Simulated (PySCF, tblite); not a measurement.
Bond stretch in SMILES F[B-](F)([NH3+])F (H3BF3N), singlet. The B2–N5 bond (B2 also carries F, F, F; N5 carries H, H, H) is varied alone, starting from the PBE0/def2-TZVP optimised geometry.

- GFN2-xTB, 300 K electronic temperature (tblite)
- UKS-PBE0 = unrestricted PBE0/cc-pVDZ in PySCF

Energies relative to the lowest point of each curve near equilibrium, in kcal/mol:

```json
[
 {"R / Å": "1.42", "GFN2-xTB": "15.9"},
 {"R / Å": "1.49", "GFN2-xTB": "7.6"},
 {"R / Å": "1.63", "GFN2-xTB": "0.5"},
 {"R / Å": "1.72", "GFN2-xTB": "0.0"},
 {"R / Å": "1.83", "GFN2-xTB": "1.8"},
 {"R / Å": "1.96", "GFN2-xTB": "5.7"},
 {"R / Å": "2.08", "GFN2-xTB": "10.0"},
 {"R / Å": "2.26", "GFN2-xTB": "16.6"},
 {"R / Å": "2.53", "GFN2-xTB": "25.4"},
 {"R / Å": "3.04", "GFN2-xTB": "34.5"},
 {"R / Å": "3.38", "GFN2-xTB": "36.7"},
 {"R / Å": "5.84", "GFN2-xTB": "39.2"}
]
```

Q: Estimate the UKS-PBE0 values at these points.

A: 1.42: 14.4; 1.49: 6.5; 1.63: 0.3; 1.72: 0.3; 1.83: 2.5; 1.96: 6.7; 2.08: 11.1; 2.26: 17.8; 2.53: 26.5; 3.04: 37.5; 3.38: 41.9; 5.84: 50.2 (kcal/mol).
